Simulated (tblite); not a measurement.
Record of a relaxation.

Compound: C₅H₆GeN (doublet state).
Numbering: `[N:1]#[C:2][C@H:3]1[CH:4]=[CH:5][CH2:6][GeH:7]1` (hydrogens: H8 on C3; H9 on C4; H10 on C5; H11, H12 on C6; H13 on Ge7)
Bond orders are those of one Lewis drawing.

Computed with GFN2-xTB (tblite), gas phase: L-BFGS steps from a force-field or distance-geometry start until the largest atomic force falls under 0.01 eV/Å. 5 of its 96 geometries are shown.

Step 0: E = -502.8977 eV, largest atomic force 3.473 eV/Å
```
atom  x, y, z in Å  |  force x, y, z in eV/Å
N1      3.298   -0.632    0.311   -3.041   1.528  -0.693
C2      2.283   -0.096    0.064    2.593  -1.097   0.285
C3      1.029    0.566   -0.224    1.361   0.077  -1.720
C4      0.173   -0.285   -1.122   -1.312  -0.627   0.560
C5     -1.002   -0.743   -0.640    1.191   0.399  -0.781
C6     -1.423   -0.367    0.737   -1.193  -0.862  -0.150
Ge7    -0.012    0.788    1.383    0.175   0.690   2.445
H8      1.213    1.559   -0.701    0.195  -0.558   0.220
H9      0.510   -0.555   -2.114    0.133   0.105   0.103
H10    -1.639   -1.374   -1.257    0.090   0.128   0.239
H11    -1.495   -1.276    1.373   -0.364   0.415  -0.404
H12    -2.388    0.175    0.721    0.276  -0.501   0.132
H13    -0.553    2.240    1.450   -0.103   0.301  -0.235
```

Step 24: E = -503.2802 eV, largest atomic force 0.069 eV/Å
```
atom  x, y, z in Å  |  force x, y, z in eV/Å
N1      3.320   -0.636    0.196    0.008  -0.018  -0.006
C2      2.333   -0.092   -0.014    0.022   0.015  -0.010
C3      1.088    0.561   -0.228    0.021   0.027   0.060
C4      0.176   -0.272   -1.070    0.026  -0.003  -0.009
C5     -0.983   -0.718   -0.611   -0.012  -0.011   0.009
C6     -1.471   -0.405    0.759   -0.008   0.003   0.023
Ge7    -0.014    0.803    1.523    0.005  -0.003  -0.027
H8      1.266    1.553   -0.653   -0.015   0.009   0.016
H9      0.533   -0.531   -2.057    0.000  -0.029  -0.045
H10    -1.603   -1.358   -1.226   -0.037  -0.005   0.004
H11    -1.639   -1.322    1.325    0.003   0.000  -0.004
H12    -2.411    0.149    0.741   -0.002  -0.002  -0.022
H13    -0.598    2.268    1.297   -0.012   0.017   0.013
```

Step 48: E = -503.2819 eV, largest atomic force 0.061 eV/Å
```
atom  x, y, z in Å  |  force x, y, z in eV/Å
N1      3.342   -0.619    0.143   -0.002   0.000   0.003
C2      2.345   -0.079   -0.031    0.035   0.019   0.011
C3      1.087    0.557   -0.215    0.000  -0.015  -0.016
C4      0.189   -0.293   -1.060   -0.037   0.043  -0.023
C5     -0.981   -0.724   -0.612   -0.010   0.012   0.008
C6     -1.484   -0.391    0.749    0.003  -0.008   0.016
Ge7    -0.018    0.795    1.531   -0.013  -0.018   0.021
H8      1.240    1.558   -0.630   -0.014  -0.017  -0.010
H9      0.557   -0.572   -2.038    0.005  -0.011   0.010
H10    -1.601   -1.369   -1.222    0.008   0.001   0.006
H11    -1.672   -1.306    1.313   -0.003  -0.008   0.018
H12    -2.418    0.172    0.720    0.022   0.014  -0.040
H13    -0.590    2.272    1.333    0.007  -0.012  -0.004
```

Step 71: E = -503.4141 eV, largest atomic force 0.237 eV/Å
```
atom  x, y, z in Å  |  force x, y, z in eV/Å
N1      3.537    0.155   -0.309   -0.225   0.075   0.007
C2      2.397    0.304   -0.279    0.185  -0.065  -0.036
C3      0.989    0.414   -0.201    0.095   0.015  -0.091
C4      0.252   -0.599   -0.967    0.039  -0.036   0.047
C5     -1.003   -0.904   -0.590   -0.039   0.006   0.066
C6     -1.599   -0.193    0.540   -0.143   0.104  -0.016
Ge7     0.073    0.272    1.730   -0.079   0.032  -0.036
H8      0.663    1.443   -0.385   -0.019  -0.036   0.043
H9      0.781   -1.136   -1.744   -0.098  -0.043   0.040
H10    -1.553   -1.723   -1.033    0.086   0.019  -0.099
H11    -2.450   -0.709    0.982    0.102  -0.020  -0.020
H12    -1.918    0.821    0.272    0.128  -0.042   0.074
H13    -0.171    1.857    1.965   -0.030  -0.009   0.019
```

Step 95: E = -503.4303 eV, largest atomic force 0.007 eV/Å
```
atom  x, y, z in Å  |  force x, y, z in eV/Å
N1      3.549    0.286   -0.380   -0.001   0.001   0.000
C2      2.403    0.340   -0.319   -0.006   0.003   0.002
C3      0.998    0.376   -0.209    0.002  -0.003  -0.001
C4      0.263   -0.649   -0.940    0.000  -0.003  -0.001
C5     -1.014   -0.905   -0.588    0.002   0.002  -0.002
C6     -1.607   -0.156    0.511   -0.002  -0.004   0.003
Ge7     0.065    0.215    1.754   -0.003   0.004   0.001
H8      0.612    1.392   -0.334    0.000  -0.003   0.002
H9      0.782   -1.248   -1.675    0.002   0.001  -0.001
H10    -1.559   -1.721   -1.041    0.000   0.002  -0.001
H11    -2.499   -0.617    0.925   -0.001   0.004  -0.001
H12    -1.814    0.887    0.263    0.002  -0.007   0.001
H13    -0.183    1.801    2.016    0.006   0.002  -0.001
```

Q: Summarise the path.

A: The energy falls by 51.39 kJ/mol from step 0 to step 95; nine tenths of that is first reached at step 65. It rises by more than 0.2 meV at steps 1 and 55. The largest force goes from 3.473 to 0.007 eV/Å. Among the bonds C3–Ge7 changes most, from 1.928 to 2.180 Å; the atoms move by 0.752 Å rms after alignment.

The cost below is that of the whole relaxation. Time: 0.61 s. Hardware: one thread, AMD EPYC 7B13 (x86_64) (shared host).
